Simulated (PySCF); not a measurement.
Compound: C6H8O2.
Structure used (GFN2-xTB), in Å, numbered top down from 1:
```xyz
16
C6H8O2 angstrom
C     -1.7223   -1.3147   -1.5688
C     -1.2710   -0.4673   -0.7062
C     -0.8119    0.3888    0.1680
C     -1.6580    1.4320    0.8408
C      0.6168    0.3738    0.5593
O      1.1061    1.1175    1.3729
O      1.3163   -0.5689   -0.0969
C      2.6951   -0.6459    0.2291
H     -1.7294   -1.1009   -2.6256
H     -2.1053   -2.2777   -1.2714
H     -1.5964    1.3105    1.9207
H     -1.2779    2.4232    0.5990
H     -2.6931    1.3509    0.5220
H      3.1876    0.3087    0.0318
H      3.1136   -1.4277   -0.3990
H      2.8223   -0.8934    1.2851
```

Computed with B3LYP/def2-SVPD in PySCF (dipole) on a GFN2-xTB geometry, gas phase.

Take the most abundant isotopes and a rigid rotor. The values belong to one conformer with, in the numbering `[CH2:1]=[C:2]=[C:3]([CH3:4])[C:5](=[O:6])[O:7][CH3:8]`, C2–C3–C5–O6 -179°, C3–C5–O7–C8 180°.

Problem. What are A, B and C (MHz)?

Solution. Ia = 173.58, Ib = 303.84, Ic = 467.73 u·Å²; 505379 MHz·u·Å²/I gives A = 2911, B = 1663, C = 1081 MHz.

Problem. Classify the top.

Solution. An asymmetric top: κ = (2 × 1663 − 2911 − 1081)/(2911 − 1081) = -0.36.

Problem. Is it planar, by Δ = Ic − Ia − Ib?

Solution. Not planar: Δ = Ic − Ia − Ib = -9.69 u·Å². For a rigid frame Δ = −2 Σ m c², so Σ m c² = 4.85 u·Å² lies off the ab plane: 4.84 from hydrogen and 0.01 from heavier atoms. The atom farthest from that plane is 0.93 Å away.

Problem. Give the other two planar moments, Paa and Pbb, and the rms extents of the mass along the axes.

Solution. Paa = Σ m a² = (Ib + Ic − Ia)/2 = 298.99 and Pbb = Σ m b² = (Ia + Ic − Ib)/2 = 168.74 u·Å². With the mass M = 112.05 u, the rms extents √(P/M) along a, b and c are 1.63, 1.23, 0.21 Å.

Problem. List the rotational levels J(Ka,Kc) to J = 4 (MHz).

Solution. Above 0(0,0):
J = 1: 1(0,1) 2744, 1(1,1) 3992, 1(1,0) 4575
J = 2: 2(0,2) 8070, 2(1,2) 8897, 2(1,1) 10645, 2(2,1) 14390, 2(2,0) 14551
J = 3: 3(0,3) 15724, 3(1,3) 16164, 3(1,2) 19632, 3(2,2) 22621, 3(2,1) 23360, 3(3,1) 30409, 3(3,0) 30438
J = 4: 4(0,4) 25524, 4(1,4) 25720, 4(1,3) 31354, 4(2,3) 33469, 4(2,2) 35379, 4(3,2) 41638, 4(3,1) 41832, 4(4,1) 52199, 4(4,0) 52203
Those of J = 1 are B + C, A + C and A + B.

Problem. Predict some low-J microwave lines.

Solution. The dipole components are |μa| = 0.97 D, |μb| = 1.90 D, |μc| = 0.02 D. Intensities carry the squares of the components, which stand as 0.26 : 1.00 : 0.00 (a : b : c). Some lines, for components of 0.1 D or more:

```
type  branch         J(Ka,Kc)    MHz  lower level (cm⁻¹)
   a       Q  1(1,0) ← 1(1,1)    583               0.133
   a       Q  2(1,1) ← 2(1,2)   1748               0.297
   b       Q  2(1,1) ← 2(0,2)   2575               0.269
   a       R  1(0,1) ← 0(0,0)   2744               0.000
   b       Q  2(2,0) ← 2(1,1)   3906               0.355
   b       R  1(1,1) ← 0(0,0)   3992               0.000
   b       R  2(0,2) ← 1(1,1)   4078               0.133
   a       R  2(1,2) ← 1(1,1)   4905               0.133
   b       Q  2(2,1) ← 2(1,2)   5493               0.297
   a       R  2(1,1) ← 1(1,0)   6070               0.153
   b       R  2(1,2) ← 1(0,1)   6153               0.092
   b       R  2(2,1) ← 1(1,0)   9815               0.153
   b       R  2(2,0) ← 1(1,1)  10559               0.133
```

No GFN2-xTB frequencies stand behind this structure, so it isn't proved a minimum. Constants of a rigid frame at the computed geometry: no zero-point averaging, no centrifugal distortion. A rigid rotor knows nothing of internal rotation, which can split or shift real lines.

The TDDFT B3LYP/def2-SVPD run behind this (16 atoms in its input) took 41 s of wall time on one thread (processor not recorded).
